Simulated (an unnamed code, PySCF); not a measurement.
Species: CSi$_{2}$, net charge 0, singlet state. 
Geometry from a B3LYP-D3(BJ)/def2-TZVP (unnamed code) optimisation:
```
C
Si 1 1.6891
Si 1 1.6891 2 134.57
```
Charge 0, spin multiplicity 1.

Total electronic energies in hartree. Frozen core in correlated methods unless marked; unrestricted references for open shells; no spin-orbit coupling. Non-relativistic. FCI takes restricted orbitals. CBS(X,Y): correlation extrapolated as X^-3; Hartree-Fock from the larger set. The bracket is a focal-point correction in the basis named.

| level | program | energy (Eh) |
|---|---|---|
| RI-HF/aug-cc-pV(T+d)Z | unnamed code | -615.65411 |
| BP86-D3(BJ)/def2-TZVPD | PySCF + dftd3 | -617.06566 |
| TPSS/def2-TZVPD | PySCF | -617.04779 |
| M06-L-D4/def2-TZVPD | PySCF + dftd4 | -616.97769 |
| B3LYP-D3(BJ)/def2-TZVPD | unnamed code + dftd3 | -617.04958 |
| PBE0-D3(BJ)/def2-TZVP | unnamed code + dftd3 | -616.70873 |
| PBE0-D4/def2-TZVP | unnamed code + dftd4 | -616.70875 |
| BHLYP-D3(BJ)/def2-TZVPD | unnamed code + dftd3 | -616.98275 |
| TPSSh-D4/def2-TZVPD | PySCF + dftd4 | -617.03216 |
| r2SCANh/def2-TZVPD | unnamed code | -616.91156 |
| PW6B95-D4/def2-TZVPD | PySCF + dftd4 | -617.57596 |
| LC-wPBE-D4/def2-TZVPD | unnamed code + dftd4 | -616.74940 |
| wB97M-V/def2-TZVPD | unnamed code | -616.96214 |
| MP2/6-31G | unnamed code | -615.71022 |
| RI-MP2/cc-pV(Q+d)Z | unnamed code | -616.01938 |
| SCS-MP2/cc-pV(T+d)Z | unnamed code | -615.98849 |
| SCS-MP2/cc-pV(Q+d)Z | unnamed code | -616.01996 |
| CCSD/CBS(aug-cc-pV(T+d)Z,aug-cc-pV(Q+d)Z) | unnamed code | -616.0441 |
| CCSD(T) with core electrons (1s frozen past Ne)/cc-pwCVTZ | unnamed code | -616.60607 |
| FCI/STO-3G | unnamed code | -608.61265 |
| RI-MP2/CBS(cc-pV(T+d)Z,cc-pV(Q+d)Z)+[CCSD(T)-MP2]/cc-pV(Q+d)Z | unnamed code | -616.0756 |
| CCSD(T)/CBS(aug-cc-pV(T+d)Z,aug-cc-pV(Q+d)Z) | unnamed code | -616.0737 |
| CCSD(T)/CBS(cc-pV(T+d)Z,cc-pV(Q+d)Z) | unnamed code | -616.0733 |

Totals of different functionals don't rank their quality; only differences between species are comparable.
